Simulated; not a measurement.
Values are calculated unless marked as measured or tabulated.
Question: Code: a radial shooting solver on a logarithmic mesh with Libxc functionals. Model: Dirac Kohn-Sham, BLYP, spin-unpolarised, spherical densities, point nucleus; open shells are shared between the two j in proportion to 2j + 1. Each species is in its NIST ground configuration. Rank Zr4+, Hf4+, Ti4+, Rf4+ by radius at which the density is 0.001 e/bohr^3 (bohr), largest first.

Answer: Rf4+ 3.08, Zr4+ 2.90, Hf4+ 2.90, Ti4+ 2.53.

Timing: 8 timed runs behind this took 0.08 to 0.3 s of wall time each (median 0.18 s), on one thread (processor not recorded).
